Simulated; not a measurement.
Gas-phase electronic energies from the program, PBE0-D4/def2-TZVP geometries. CBS: MP2 limit from def2 TZ/QZ plus the TZ coupled-cluster correction, frozen cores. DFT in def2-TZVPP. B3LYP here is the variant with VWN-RPA as its local correlation; programs differ in this. HSE06 is defined as in plane-wave codes. Each species was taken in one conformer, which may not be the lowest.

Consider the cleavage of the B–B bond: `BB[SiH2]F` + `CC(C)N` → `BNC(C)C` + `B[SiH2]F`.

| level | ΔE (kJ/mol) | difference from CCSD(T)/CBS |
| --- | --- | --- |
| PBE-D4 | -125.7 | 14.6 |
| r2SCAN-D4 | -128.2 | 12.1 |
| B3LYP-D4 | -136.9 | 3.4 |
| r2SCAN0-D4 | -132.7 | 7.6 |
| ωB97X-V | -135.9 | 4.4 |
| ωB97M-V | -138.7 | 1.6 |
| B2PLYP | -141.4 | -1.1 |
| HSE06 | -129.2 | 11.1 |
| BHLYP | -140.3 | 0.0 |
| CAM-B3LYP | -141.0 | -0.7 |
| HF/def2-SVP | -150.8 | -10.5 |
| CCSD(T)/def2-SVP | -159.6 | -19.3 |
| MP2/def2-QZVPP | -147.5 | -7.2 |
| SCS-MP2/def2-QZVPP | -147.9 | -7.6 |
| MP2/CBS(def2) | -146.3 | -6.0 |
| CCSD/CBS(def2) | -139.0 | 1.3 |
| CCSD(T)/CBS | -140.3 | 0 |

Largest T1 diagnostic among the species: 0.014.

Leaving LDA and LC-ωPBE aside and taking each functional with its dispersion term where it has one, the values, not all of them listed here, spread over 22.6 kJ/mol, from CAM-B3LYP-D4 to B97M-V. LDA lies −6.8 kJ/mol from PBE without D4. From r2SCAN to r2SCAN0 (25 % exact exchange), in def2-TZVPP and without D4, ΔE moves by −4.4 kJ/mol.

CCSD(T)/CBS has its own doubt, a few kJ/mol and more with outer-core shells, so smaller differences from it don't rank the levels.

Wall-clock times of runs on species here (7 to 15 atoms): LC-wPBE/def2-TZVPP single point (4 runs), 1.1 to 2.9 s each; r2SCAN0-D4/def2-TZVPP single point (4 runs), 1.8 to 5 s each; B97M-V/def2-TZVPP single point (4 runs), 3.2 to 12 s each; PBE0-D4/def2-TZVP vibrational analysis (4 runs), 31 s to 2.9 min each. They ran on 2 to 4 threads of various Arm Neoverse and Intel Xeon processors. The hosts were shared, and the program was a development build.
